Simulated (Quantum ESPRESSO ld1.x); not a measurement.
Np8+, configuration [Hg] 5f1 6p4. Calculated with ld1.x of Quantum ESPRESSO 7.5: Dirac Kohn-Sham, LDA (Slater exchange, Perdew-Zunger correlation), spin-unpolarised, spherical densities, point nucleus; open shells are shared between the two j in proportion to 2j + 1.

Normalised radial functions P(r) = r R(r) (large component), r in bohr:

r	5p3/2	6s1/2	5f5/2
0.0006232	0.0013	0.0567	0.0000
0.0008312	0.0023	0.0683	0.0000
0.001109	0.0038	0.0816	0.0000
0.001491	0.0066	0.0969	0.0000
0.001988	0.0110	0.1125	0.0000
0.002652	0.0184	0.1277	0.0000
0.003537	0.0303	0.1403	0.0000
0.004717	0.0492	0.1467	0.0000
0.006291	0.0783	0.1421	0.0000
0.008458	0.1228	0.1193	0.0001
0.01128	0.1834	0.0732	0.0003
0.01505	0.2600	0.0009	0.0007
0.02007	0.3424	-0.0912	0.0020
0.02677	0.4031	-0.1793	0.0052
0.0357	0.3935	-0.2198	0.0130
0.04762	0.2550	-0.1608	0.0311
0.06402	-0.0456	0.0211	0.0708
0.08538	-0.3991	0.2353	0.1442
0.1139	-0.5663	0.2999	0.2618
0.1519	-0.2883	0.0689	0.4096
0.2026	0.3645	-0.3123	0.5247
0.2702	0.8079	-0.3970	0.4982
0.3633	0.4070	0.0694	0.2289
0.4845	-0.6219	0.5791	-0.2410
0.6462	-1.3477	0.4114	-0.7355
0.8619	-1.2135	-0.4001	-1.0172
1.15	-0.6182	-1.0240	-0.9692
1.533	-0.1788	-0.9305	-0.6732
2.061	-0.0250	-0.4346	-0.3191
2.749	-0.0016	-0.1051	-0.0961
3.667	0.0000	-0.0112	-0.0154
4.891	0.0000	-0.0004	-0.0011

5p3/2: eigenvalue -310.51 eV, 3 radial nodes at r = 0.0616, 0.174, 0.410 bohr, <r> = 0.752 bohr, 90 % of the charge inside 1.07 bohr. 6s1/2: eigenvalue -147.44 eV, 5 radial nodes at r = 0.0151, 0.0623, 0.160, 0.352, 0.757 bohr, <r> = 1.34 bohr, 90 % of the charge inside 1.87 bohr. 5f5/2: eigenvalue -105.68 eV, 1 radial node at r = 0.422 bohr, <r> = 1.12 bohr, 90 % of the charge inside 1.69 bohr.

Timing: the run behind this took 0.85 s of wall time on one thread (processor not recorded).
